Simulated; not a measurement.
All-electron atom: Ti+ in [Ar] 3d2 4s1.

Method: non-relativistic Kohn-Sham, PBE, spin-polarised, spherical densities, point nucleus; open shells are filled with parallel spins first; computed with a radial shooting solver on a logarithmic mesh with Libxc functionals.

Energy parts (eV):
| part | energy |
|---|---|
| total | -23098.777 |
| kinetic | 23078.307 |
| electron-nucleus | -54565.495 |
| Hartree | 9519.474 |
| exchange-correlation | -1131.063 |

Orbitals (lengths in bohr, moments of r in powers of bohr; r(90%) holds 90 % of the orbital's charge):
orbital	occ.	eigenvalue (eV)	r(90%)
1s up	1	-4843.715	0.125
1s down	1	-4843.692	0.125
2s up	1	-538.1907	0.509
2s down	1	-537.5905	0.508
2p up	3	-450.6618	0.478
2p down	3	-450.1977	0.478
3s up	1	-69.7753	1.52
3s down	1	-67.8502	1.52
3p up	3	-46.7673	1.68
3p down	3	-44.8283	1.68
3d up	2	-12.2496	2.61
3d down	0	-10.2453	2.59
4s up	1	-10.8531	4.65
4p up	0	-7.0372	5.75

The highest occupied level is 4s up at -10.853 eV. Virial ratio -V/T = 2.00089. For comparison, the ionisation energy in NIST's Atomic Spectra Database is 13.576 eV (measured). In exact Kohn-Sham theory the highest level is minus the ionisation energy, but local and semilocal functionals leave it too shallow, through self-interaction and a potential that decays too fast; potentials with the right tail come closer. The electron density at the nucleus is 7141 e/bohr^3. Spin moment in Bohr magnetons: 3. The density falls to 0.001 e/bohr^3 at r = 4.16 bohr.

Timing: the calculation behind this needed 0.13 s of wall time on one thread (processor not recorded).
